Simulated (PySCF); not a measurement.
Al(F)(Cl)2(OH2) (AlCl2FH2O), SMILES O.[F][Al]([Cl])[Cl] (of its parts, which are bonded in the computed structure), neutral, multiplicity 1.

Coordinates come from a B3LYP-D3(BJ)/def2-SVP optimisation. The structure was generated by enumeration; whether it is a known compound was not checked.

All values below come from TDA-PBE/def2-SVPD (PySCF).

Vertical excitations. The molecule is in vacuum.

Computed UV-visible absorptions:
| state | energy (eV) | λ (nm) | f | main pairs |
|---|---|---|---|---|
| S1 | 5.57 | 223 | 0.004 | HOMO→LUMO 100 % |
| S2 | 5.80 | 214 | 0.001 | HOMO−1→LUMO 100 % |
| S3 | 6.08 | 204 | 0.016 | HOMO−2→LUMO 99 % |
| S4 | 6.21 | 200 | 0.075 | HOMO−3→LUMO 98 % |
| S5 | 6.96 | 178 | 0.024 | HOMO−4→LUMO 95 % |
| S6 | 7.10 | 175 | 0.022 | HOMO→LUMO+1 95 % |
| S7 | 7.39 | 168 | 0.028 | HOMO−1→LUMO+1 69 %, HOMO−5→LUMO 25 % |
| S8 | 7.43 | 167 | 0.064 | HOMO−5→LUMO 73 %, HOMO−1→LUMO+1 23 % |
| S9 | 7.57 | 164 | 0.003 | HOMO→LUMO+2 97 % |
| S10 | 7.61 | 163 | 0.033 | HOMO−2→LUMO+1 74 %, HOMO−3→LUMO+1 21 % |
| T1 | 5.52 | 225 | 0 | HOMO→LUMO 100 % |
| T2 | 5.72 | 217 | 0 | HOMO−1→LUMO 100 % |
| T3 | 6.00 | 207 | 0 | HOMO−2→LUMO 84 %, HOMO−3→LUMO 15 % |
| T4 | 6.03 | 206 | 0 | HOMO−3→LUMO 84 %, HOMO−2→LUMO 15 % |
Triplets are in the Tamm–Dancoff approximation.
